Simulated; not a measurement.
Molecular dynamics of FGe$_{2}$H$_{5}$

The input (input.yaml):

```yaml
crystal:
  periodic: [false, false, false]
  atoms:
    - { symbol: Ge, position_ang: [-0.391729, -0.219047, 0.517387] }
    - { symbol: H, position_ang: [0.856141, -0.235753, 1.454121] }
    - { symbol: H, position_ang: [0.680093, 0.906048, -0.287234] }
    - { symbol: Ge, position_ang: [-0.944684, 1.90277, -0.716654] }
    - { symbol: H, position_ang: [-2.473912, 1.800494, -0.948688] }
    - { symbol: H, position_ang: [-0.623059, 2.988008, 0.323785] }
    - { symbol: H, position_ang: [-0.281234, 2.156675, -2.083862] }
    - { symbol: F, position_ang: [-0.130216, -1.568994, -0.597255] }
basis:
  gaussian: { orbitals: def2-SVP }
hamiltonian:
  xc: b3lyp
md:
  timestep: 0.5
  n_steps: 200
  ensemble: nve
  temperature: 100.0
  initial_velocities: maxwell_boltzmann
  seed: 6580
```

Command:

```bash
$ dft run input.yaml --threads 2 --pin off --max-ram 3072MiB --backend cpu --events-out ev --progress --plain --runs-dir out
```

It starts at the highest image of a converged band, a first-order saddle point between two minima.

Output, in part (one step line in 4, the closing report, with atoms numbered from 0):

```
md step     0: t =     0.00 fs  T =   100.0 K  F+E_penalty+E_count = -115819.86395668 eV  E_kin = 0.077556 eV  conserved = -115819.78640069 eV  (26 SCF iters)
md step     4: t =     2.00 fs  T =    86.1 K  F+E_penalty+E_count = -115819.85308355 eV  E_kin = 0.066744 eV  conserved = -115819.78633968 eV  (24 SCF iters)
md step     8: t =     4.00 fs  T =    60.6 K  F+E_penalty+E_count = -115819.83328389 eV  E_kin = 0.047018 eV  conserved = -115819.78626577 eV  (23 SCF iters)
md step    12: t =     6.00 fs  T =    44.9 K  F+E_penalty+E_count = -115819.82110428 eV  E_kin = 0.034818 eV  conserved = -115819.78628582 eV  (22 SCF iters)
md step    16: t =     8.00 fs  T =    34.6 K  F+E_penalty+E_count = -115819.81315713 eV  E_kin = 0.026827 eV  conserved = -115819.78632993 eV  (23 SCF iters)
md step    20: t =    10.00 fs  T =    19.0 K  F+E_penalty+E_count = -115819.80103887 eV  E_kin = 0.014756 eV  conserved = -115819.78628297 eV  (23 SCF iters)
md step    24: t =    12.00 fs  T =    11.8 K  F+E_penalty+E_count = -115819.79538677 eV  E_kin = 0.009169 eV  conserved = -115819.78621759 eV  (20 SCF iters)
md step    28: t =    14.00 fs  T =    29.8 K  F+E_penalty+E_count = -115819.80939389 eV  E_kin = 0.023112 eV  conserved = -115819.78628169 eV  (23 SCF iters)
md step    32: t =    16.00 fs  T =    55.5 K  F+E_penalty+E_count = -115819.82941607 eV  E_kin = 0.043052 eV  conserved = -115819.78636380 eV  (24 SCF iters)
md step    36: t =    18.00 fs  T =    65.9 K  F+E_penalty+E_count = -115819.83742833 eV  E_kin = 0.051096 eV  conserved = -115819.78633227 eV  (24 SCF iters)
md step    40: t =    20.00 fs  T =    67.9 K  F+E_penalty+E_count = -115819.83895121 eV  E_kin = 0.052667 eV  conserved = -115819.78628459 eV  (23 SCF iters)
md step    44: t =    22.00 fs  T =    74.2 K  F+E_penalty+E_count = -115819.84388336 eV  E_kin = 0.057569 eV  conserved = -115819.78631485 eV  (24 SCF iters)
md step    48: t =    24.00 fs  T =    76.7 K  F+E_penalty+E_count = -115819.84587768 eV  E_kin = 0.059520 eV  conserved = -115819.78635797 eV  (25 SCF iters)
md step    52: t =    26.00 fs  T =    64.3 K  F+E_penalty+E_count = -115819.83619790 eV  E_kin = 0.049878 eV  conserved = -115819.78631977 eV  (24 SCF iters)
md step    56: t =    28.00 fs  T =    47.9 K  F+E_penalty+E_count = -115819.82341599 eV  E_kin = 0.037162 eV  conserved = -115819.78625438 eV  (24 SCF iters)
md step    60: t =    30.00 fs  T =    45.3 K  F+E_penalty+E_count = -115819.82138204 eV  E_kin = 0.035107 eV  conserved = -115819.78627521 eV  (24 SCF iters)
md step    64: t =    32.00 fs  T =    51.5 K  F+E_penalty+E_count = -115819.82624385 eV  E_kin = 0.039925 eV  conserved = -115819.78631858 eV  (24 SCF iters)
md step    68: t =    34.00 fs  T =    55.2 K  F+E_penalty+E_count = -115819.82908111 eV  E_kin = 0.042794 eV  conserved = -115819.78628717 eV  (24 SCF iters)
md step    72: t =    36.00 fs  T =    64.1 K  F+E_penalty+E_count = -115819.83596187 eV  E_kin = 0.049712 eV  conserved = -115819.78625010 eV  (25 SCF iters)
md step    76: t =    38.00 fs  T =    88.4 K  F+E_penalty+E_count = -115819.85485762 eV  E_kin = 0.068590 eV  conserved = -115819.78626767 eV  (24 SCF iters)
md step    80: t =    40.00 fs  T =   124.3 K  F+E_penalty+E_count = -115819.88268971 eV  E_kin = 0.096406 eV  conserved = -115819.78628345 eV  (24 SCF iters)
md step    84: t =    42.00 fs  T =   168.0 K  F+E_penalty+E_count = -115819.91652006 eV  E_kin = 0.130274 eV  conserved = -115819.78624563 eV  (24 SCF iters)
md step    88: t =    44.00 fs  T =   230.3 K  F+E_penalty+E_count = -115819.96481613 eV  E_kin = 0.178626 eV  conserved = -115819.78618995 eV  (24 SCF iters)
md step    92: t =    46.00 fs  T =   326.9 K  F+E_penalty+E_count = -115820.03968401 eV  E_kin = 0.253496 eV  conserved = -115819.78618798 eV  (26 SCF iters)
md step    96: t =    48.00 fs  T =   459.8 K  F+E_penalty+E_count = -115820.14283706 eV  E_kin = 0.356617 eV  conserved = -115819.78622047 eV  (27 SCF iters)
md step   100: t =    50.00 fs  T =   625.7 K  F+E_penalty+E_count = -115820.27145914 eV  E_kin = 0.485236 eV  conserved = -115819.78622351 eV  (25 SCF iters)
md step   104: t =    52.00 fs  T =   830.9 K  F+E_penalty+E_count = -115820.43066258 eV  E_kin = 0.644413 eV  conserved = -115819.78625004 eV  (25 SCF iters)
md step   108: t =    54.00 fs  T =  1078.5 K  F+E_penalty+E_count = -115820.62275699 eV  E_kin = 0.836420 eV  conserved = -115819.78633721 eV  (25 SCF iters)
md step   112: t =    56.00 fs  T =  1354.8 K  F+E_penalty+E_count = -115820.83714880 eV  E_kin = 1.050695 eV  conserved = -115819.78645358 eV  (25 SCF iters)
md step   116: t =    58.00 fs  T =  1633.0 K  F+E_penalty+E_count = -115821.05314078 eV  E_kin = 1.266523 eV  conserved = -115819.78661775 eV  (24 SCF iters)
md step   120: t =    60.00 fs  T =  1870.5 K  F+E_penalty+E_count = -115821.23748880 eV  E_kin = 1.450667 eV  conserved = -115819.78682140 eV  (24 SCF iters)
md step   124: t =    62.00 fs  T =  2016.8 K  F+E_penalty+E_count = -115821.35112756 eV  E_kin = 1.564185 eV  conserved = -115819.78694242 eV  (25 SCF iters)
md step   128: t =    64.00 fs  T =  2051.1 K  F+E_penalty+E_count = -115821.37762742 eV  E_kin = 1.590717 eV  conserved = -115819.78691038 eV  (25 SCF iters)
md step   132: t =    66.00 fs  T =  1998.1 K  F+E_penalty+E_count = -115821.33647823 eV  E_kin = 1.549670 eV  conserved = -115819.78680842 eV  (25 SCF iters)
md step   136: t =    68.00 fs  T =  1899.7 K  F+E_penalty+E_count = -115821.26006818 eV  E_kin = 1.473322 eV  conserved = -115819.78674658 eV  (25 SCF iters)
md step   140: t =    70.00 fs  T =  1778.5 K  F+E_penalty+E_count = -115821.16605553 eV  E_kin = 1.379330 eV  conserved = -115819.78672527 eV  (24 SCF iters)
md step   144: t =    72.00 fs  T =  1637.2 K  F+E_penalty+E_count = -115821.05641710 eV  E_kin = 1.269722 eV  conserved = -115819.78669462 eV  (25 SCF iters)
md step   148: t =    74.00 fs  T =  1474.4 K  F+E_penalty+E_count = -115820.93016399 eV  E_kin = 1.143518 eV  conserved = -115819.78664643 eV  (25 SCF iters)
md step   152: t =    76.00 fs  T =  1296.4 K  F+E_penalty+E_count = -115820.79192810 eV  E_kin = 1.005416 eV  conserved = -115819.78651258 eV  (25 SCF iters)
md step   156: t =    78.00 fs  T =  1140.5 K  F+E_penalty+E_count = -115820.67083354 eV  E_kin = 0.884561 eV  conserved = -115819.78627258 eV  (25 SCF iters)
md step   160: t =    80.00 fs  T =  1074.5 K  F+E_penalty+E_count = -115820.61957176 eV  E_kin = 0.833335 eV  conserved = -115819.78623638 eV  (25 SCF iters)
md step   164: t =    82.00 fs  T =  1108.1 K  F+E_penalty+E_count = -115820.64596322 eV  E_kin = 0.859429 eV  conserved = -115819.78653441 eV  (25 SCF iters)
md step   168: t =    84.00 fs  T =  1157.2 K  F+E_penalty+E_count = -115820.68427419 eV  E_kin = 0.897467 eV  conserved = -115819.78680702 eV  (25 SCF iters)
md step   172: t =    86.00 fs  T =  1139.0 K  F+E_penalty+E_count = -115820.67018197 eV  E_kin = 0.883351 eV  conserved = -115819.78683108 eV  (26 SCF iters)
md step   176: t =    88.00 fs  T =  1043.2 K  F+E_penalty+E_count = -115820.59578165 eV  E_kin = 0.809093 eV  conserved = -115819.78668866 eV  (25 SCF iters)
md step   180: t =    90.00 fs  T =   912.9 K  F+E_penalty+E_count = -115820.49455204 eV  E_kin = 0.708013 eV  conserved = -115819.78653938 eV  (25 SCF iters)
md step   184: t =    92.00 fs  T =   796.7 K  F+E_penalty+E_count = -115820.40432061 eV  E_kin = 0.617893 eV  conserved = -115819.78642772 eV  (25 SCF iters)
md step   188: t =    94.00 fs  T =   733.2 K  F+E_penalty+E_count = -115820.35491136 eV  E_kin = 0.568605 eV  conserved = -115819.78630639 eV  (25 SCF iters)
md step   192: t =    96.00 fs  T =   759.7 K  F+E_penalty+E_count = -115820.37546066 eV  E_kin = 0.589197 eV  conserved = -115819.78626369 eV  (25 SCF iters)
md step   196: t =    98.00 fs  T =   889.6 K  F+E_penalty+E_count = -115820.47639362 eV  E_kin = 0.689944 eV  conserved = -115819.78644984 eV  (27 SCF iters)
md step   200: t =   100.00 fs  T =  1074.9 K  F+E_penalty+E_count = -115820.62035434 eV  E_kin = 0.833617 eV  conserved = -115819.78673695 eV  (27 SCF iters)
Total energy: -115820.62061019 eV, -4256.3293013883 hartree
Atom 0 at    -0.278650    -0.154915     0.448491 Å, force    -0.108169    -0.725176     1.950901 eV/Å
Atom 1 at    -1.664245    -0.353259     1.084223 Å, force    -0.333738     0.109146     0.194786 eV/Å
Atom 2 at     0.527016    -0.426445     1.835570 Å, force     0.349064     0.306879    -1.230021 eV/Å
Atom 3 at    -0.970327     1.873637    -0.699044 Å, force    -0.387214     0.171196     0.740605 eV/Å
Atom 4 at    -2.279168     1.175106    -0.297733 Å, force    -0.673697     0.489534    -0.859266 eV/Å
Atom 5 at    -0.987335     3.046850     0.325234 Å, force     0.394131    -0.061368    -0.267745 eV/Å
Atom 6 at    -0.809753     2.318442    -2.152646 Å, force     0.167144    -0.119536    -0.037418 eV/Å
Atom 7 at    -0.285597    -1.604384    -0.525159 Å, force     0.592480    -0.170675    -0.491842 eV/Å
Dipole moment:     0.113230     0.561369    -0.052212 e Å
```

The run went to its last step. The conserved energy stayed within 0.069 meV per atom of its start (net change -0.042 meV per atom), so the integration is sound. The kinetic energy rose, since the run started high on the potential surface and went downhill. A run of 0.1 ps of so small a system gives no equilibrium averages. The orbitals stay closed-shell, which can raise the energy where a bond breaks towards radicals; this wasn't checked here.

Between its relaxed ends the band would form H2–H3 and break Ge1–H2, Ge1–H3. These pairs go: H2–H3 2.09 → 2.32 Å, Ge1–H2 1.56 → 1.54 Å, Ge1–H3 1.75 → 1.63 Å. In the last frame they stand as before the step (other bonds may differ from the relaxed reactants and products). It ends as one piece, FGe2H5. Pairs count as bonded within 1.25 times the sum of covalent radii (0.12 Å more for H–H).

Last frame:

```xyz
8
Properties=species:S:1:pos:R:3
Ge -0.279 -0.155 0.449
H -1.664 -0.353 1.084
H 0.527 -0.426 1.836
Ge -0.970 1.874 -0.699
H -2.279 1.175 -0.298
H -0.987 3.047 0.325
H -0.810 2.318 -2.153
F -0.286 -1.604 -0.525
```

The run took 7.1 min on 2 threads of Arm Neoverse V2 (shared host), peak memory 0.24 GiB.
